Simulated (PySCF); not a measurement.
Someone meant to run SVWN5/6-31G (PySCF) on arsenic trifluoride (AsF₃), singlet, geometry from GFN2-xTB.

The PySCF input:
```python
from pyscf import gto, scf, dft

mol = gto.M(
    atom='''
F 
As 1 1.720098
F  2 1.720098 1 92.842653
F  2 1.720098 3 92.842653 1 -92.991118
''',
    basis='6-31g',
    verbose=4,
)

mf = dft.RKS(mol)
mf.xc = 'lda,vwn'
mf.kernel
print('E =', mf.e_tot)
```

What the program printed (banner, timings and long lists left out):

```
PySCF version 2.14.0

[INPUT] verbose = 4
[INPUT] num. atoms = 4
[INPUT] num. electrons = 60
[INPUT] charge = 0
[INPUT] spin (= nelec alpha-beta = 2S) = 0
[INPUT] symmetry False subgroup None
[INPUT] Mole.unit = angstrom
[INPUT] Symbol           X                Y                Z      unit          X                Y                Z       unit  Magmom
[INPUT]  1 F      0.000000000000   0.000000000000   0.000000000000 AA    0.000000000000   0.000000000000   0.000000000000 Bohr   0.0
[INPUT]  2 As     1.720098000000   0.000000000000   0.000000000000 AA    3.250514127412   0.000000000000   0.000000000000 Bohr   0.0
[INPUT]  3 F      1.805403340828   0.000000000000   1.717981410968 AA    3.411717858540   0.000000000000   3.246514353823 Bohr   0.0
[INPUT]  4 F      1.805403358397  -1.715640894739  -0.089646225411 AA    3.411717891741  -3.242091419161  -0.169406814128 Bohr   0.0

nuclear repulsion = 325.70798758098
number of shells = 26
number of NR pGTOs = 156
number of NR cGTOs = 54
basis = 6-31g
ecp = {}
E = 0
```

Find the mistake and give the fix.

mf.kernel was named but not called. No SCF is run; the script ends without an error and prints an energy of 0. Mend: mf.kernel().
```diff
 mf.xc = 'lda,vwn'
-mf.kernel
-print('E =', mf.e_tot)
+mf.kernel()
```
The mended run converges to -2529.86546 Eh.
